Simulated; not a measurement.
The gradient vanishes at this geometry of Al2H4O2.

```xyz
8

O     -2.5699     0.0984     0.3516
Al    -1.1076    -0.7853     0.4062
O      0.3800    -0.0948    -0.0280
Al     1.9151     0.5014    -0.4389
H     -2.6013     1.0234     0.0712
H     -1.2016    -2.2858     0.8826
H      2.3955     0.3639    -1.9500
H      2.7896     1.1789     0.7055
```
Charge 0, spin multiplicity 1.

Task: A frequency calculation with PBE-D3(BJ)/def2-TZVP, restricted as run follows. What does it show?

Result: Minimum. Harmonic wavenumbers (cm⁻¹): 65, 67, 76, 240, 354, 483 (the lowest ones). The finite-difference Hessian keeps the D3 coordination weights fixed.
